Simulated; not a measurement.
Basis sets compared for Ti(C5H4Me)Br3 (C6H7Br3Ti). Total charge 0; singlet. Geometry r2SCAN-D4/def2-SVP. The program on 2 threads of AMD EPYC 7R13 on a shared host and a share (18 GiB) of an NVIDIA H100 80GB HBM3; times are rough, and most runs start from earlier orbitals.

```csv
atom,x (Å),y (Å),z (Å)
Ti1,1.2807,-0.3861,-0.6119
C2,-0.8723,-0.0783,0.3016
C3,-1.8593,-1.1991,0.2974
C4,0.0777,0.2124,1.3257
C5,0.8456,1.3337,0.9255
C6,0.3674,1.7603,-0.3452
C7,-0.6917,0.8988,-0.7225
H8,-2.1081,-1.5052,-0.7289
H9,-2.7945,-0.8861,0.7927
H10,-1.4697,-2.0749,0.8369
H11,0.2166,-0.3656,2.2389
H12,1.6868,1.7647,1.4688
H13,0.7798,2.5734,-0.9428
H14,-1.2467,0.9383,-1.6593
Br15,0.5668,-1.2420,-2.7159
Br16,1.8330,-2.3520,0.6131
Br17,3.3878,0.6077,-1.0742
```

Single mean-field runs in def2-TZVP are fitted with def2-universal-jkfit.

Binding counts from free atoms (Ti triplet, C triplet, H doublet, Br doublet) in the same basis, without a counterpoise term.

| level | functions | energy (Eh) | HOMO (eV) | LUMO (eV) | binding per atom (eV) | wall time |
| --- | --- | --- | --- | --- | --- | --- |
| PBE-D4/def2-SVP | 246 | -8802.1661 | -6.27 | -3.72 | 4.73 | 9 s |
| PBE0-D4/def2-SVP | 246 | -8802.4647 | -7.42 | -3.00 | 4.59 | 18 s |

Question: Estimate the rows for PBE-D4/def2-TZVP (with forces), PBE0-D4/def2-TZVP.

Answer: 
| level | functions | energy (Eh) | HOMO (eV) | LUMO (eV) | binding per atom (eV) | wall time |
| --- | --- | --- | --- | --- | --- | --- |
| PBE-D4/def2-TZVP (with forces) | 417 | -8803.4575 | -6.37 | -3.79 | – | 6.5 s |
| PBE0-D4/def2-TZVP | 417 | -8803.7531 | -7.46 | -2.97 | 4.54 | 5.5 s |
